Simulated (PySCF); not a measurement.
The aim was a calculation of AgCl, charge +1, doublet, geometry from GFN2-xTB (such geometries of metal compounds can be far from the true shape) (the multiplicity is a formal guess) (core potentials on Ag) with PBE0/def2-TZVP (PySCF).

Here is a job for PySCF.
```python
from pyscf import gto, scf, dft

mol = gto.Mole()
mol.atom = '''
    Ag   -0.000000   -0.000000   -0.607686
    Cl    0.000000    0.000000    1.680074
'''
mol.basis = 'def2-tzvp'
mol.ecp = {'Ag': 'def2-tzvp'}
mol.charge = 1
mol.spin = 1
mol.verbose = 3
mol.build()

mf = dft.UKS(mol)
mf.xc = 'pbe0'
mf.grids.level = 0
mf.kernel()
```

It wrote (shortened):

```
converged SCF energy = -606.709491786423  <S^2> = 0.75475847  2S+1 = 2.0047528
```

Question: What went wrong, and how is it mended?

Answer: grids.level = 0 is too coarse. The run ends without an error, but with the wrong result: -606.70949 Eh against -606.70972 Eh for the correct input (0.146 kcal/mol). Signs: electrons on the grid 35.001 in place of 35.000. Mend: leave the default.
```diff
 mf.xc = 'pbe0'
-mf.grids.level = 0
 mf.kernel()
```
